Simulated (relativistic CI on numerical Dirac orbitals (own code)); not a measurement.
## Calculated levels, Bh⁹⁰⁺

Computed by Dirac-Coulomb-Breit CI, KLI orbitals optimised for each configuration, model QED, unscaled Slater integrals (own radial code, finite nucleus).

Configurations in the expansion (outside the closed core [Ne]): 3s2.3p5, 3s2.3p4.3d, 3s.3p6, 3s.3p5.3d, 3s.3p4.3d2, 3p6.3d, 3s2.3p4.4s, 3s2.3p3.3d.4p, 3s2.3p4.4p, 3s.3p4.3d.4s, 3p6.4s, 3s2.3p4.4d, 3s2.3p3.3d.4s, 3s2.3p2.3d2.4s, 3s.3p3.3d2.4s, 3s2.3p2.3d.4s2, 3s2.3p2.3d.4s.4p, 3s2.3p2.3d.4s.4d. Double excitations out of closed p, d and f shells are left out; levels of such configurations are missing from the list, as are those of other unlisted configurations, and high levels can miss mixing partners.

The lowest level is 3s2.3p5 2P°_3/2, with 100 % of that term; Hund's rules for 3s2.3p5 give 2P° with J = 3/2, in agreement.

```csv
No.,Configuration,Term,J,E (eV),%,Next component (%),Lifetime (s),jj configuration (%)
1,3s2.3p5,2P°,3/2,0.00,100,,,3p3/2^3 (100)
2,3s2.3p4.3d,2D,3/2,378.41,34,33 4D,1.35e-10,3p3/2^2 3d3/2 (100)
3,3s2.3p4.3d,4D,5/2,389.51,31,29 2F,4.26e-11,3p3/2^2 3d3/2 (100)
4,3s2.3p4.3d,2F,7/2,390.72,38,30 2G,4.39e-02,3p3/2^2 3d3/2 (100)
5,3s2.3p4.3d,4P,1/2,391.07,53,24 2P,1.47e-11,3p3/2^2 3d3/2 (100)
6,3s2.3p4.3d,2D,3/2,426.75,66,18 4F,8.18e-11,3p3/2^2 3d3/2 (100)
7,3s2.3p4.3d,2F,7/2,811.96,49,41 4D,2.34e-09,3p3/2^2 3d5/2 (100)
8,3s2.3p4.3d,4F,9/2,814.15,67,33 2G,2.38e-09,3p3/2^2 3d5/2 (100)
9,3s2.3p4.3d,2P,1/2,831.19,64,21 2S,8.51e-13,3p3/2^2 3d5/2 (100)
10,3s2.3p4.3d,2D,5/2,863.11,56,22 4P,2.59e-11,3p3/2^2 3d5/2 (100)
11,3s2.3p4.3d,2P,3/2,875.08,45,33 2D,2.37e-13,3p3/2^2 3d5/2 (100)
12,3s2.3p4.3d,2D,5/2,882.17,65,19 4D,1.76e-13,3p3/2^2 3d5/2 (99)
13,3s2.3p5,2P°,1/2,2274.04,100,,3.67e-12,3p1/2 3p3/2^4 (100)
14,3s.3p6,2S,1/2,2612.61,51,20 3s2.3p4.3d 4D,4.25e-14,3s (51)
15,3s2.3p4.3d,4D,1/2,2637.33,61,19 3s.3p6 2S,1.01e-13,3p1/2 3p3/2^3 3d3/2 (80)
16,3s2.3p4.3d,4F,3/2,2648.52,37,29 4D,6.55e-12,3p1/2 3p3/2^3 3d3/2 (99)
17,3s2.3p4.3d,4F,5/2,2657.76,51,37 2F,3.97e-13,3p1/2 3p3/2^3 3d3/2 (100)
18,3s2.3p4.3d,2G,7/2,2657.84,60,25 2F,1.60e-11,3p1/2 3p3/2^3 3d3/2 (100)
19,3s2.3p4.3d,2D,5/2,2714.48,41,32 2F,1.06e-14,3p1/2 3p3/2^3 3d3/2 (100)
20,3s2.3p4.3d,2D,3/2,2721.57,34,33 2P,1.02e-14,3p1/2 3p3/2^3 3d3/2 (99)
21,3s2.3p4.3d,2P,1/2,2745.37,31,28 3s.3p6 2S,4.17e-15,3p1/2 3p3/2^3 3d3/2 (72)
22,3s.3p5.3d,4P°,1/2,3003.84,86,10 4D°,1.24e-14,3s 3p3/2^3 3d3/2 (100)
23,3s.3p5.3d,4P°,3/2,3021.85,45,41 4D°,1.24e-14,3s 3p3/2^3 3d3/2 (100)
24,3s.3p5.3d,2F°,7/2,3030.51,50,43 4F°,1.24e-14,3s 3p3/2^3 3d3/2 (100)
25,3s.3p5.3d,4D°,5/2,3030.53,40,28 4F°,1.19e-14,3s 3p3/2^3 3d3/2 (100)
26,3s2.3p4.3d,4D,7/2,3072.70,47,37 4F,8.99e-12,3p1/2 3p3/2^3 3d5/2 (100)
27,3s.3p5.3d,2P°,1/2,3084.48,70,29 4D°,5.13e-15,3s 3p3/2^3 3d3/2 (100)
28,3s.3p5.3d,2F°,5/2,3085.51,63,17 2D°,5.16e-15,3s 3p3/2^3 3d3/2 (100)
29,3s2.3p4.3d,2P,3/2,3087.84,50,21 4P,8.93e-12,3p1/2 3p3/2^3 3d5/2 (100)
30,3s2.3p4.3d,2G,9/2,3091.30,67,33 4F,1.60e-11,3p1/2 3p3/2^3 3d5/2 (100)
```

Energies count from the lowest computed level; ° marks odd parity; lifetimes are radiative, by E1, M1, E2, M2, E3 decay to levels of this space only. Filled j subshells are mostly left out of the jj labels.

The mean weight of the leading LS term, summed over parents, in these 30 levels is 55 %, and that of the leading jj configuration (from the same eigenvectors) 97 %, so jj coupling describes them better and the LS labels are nominal.

At this charge energies of transitions that change n are usually good to better than 1 %, and those within a shell (Δn = 0) to a few per cent.

LS names give the leading component of a level, which can be under half, so a name can repeat, a term be missing and a line seem to break the LS rules.

Timing: the run behind this took 1.3 s of wall time on one thread of Arm Neoverse V2. The host was shared, so the time is rough.
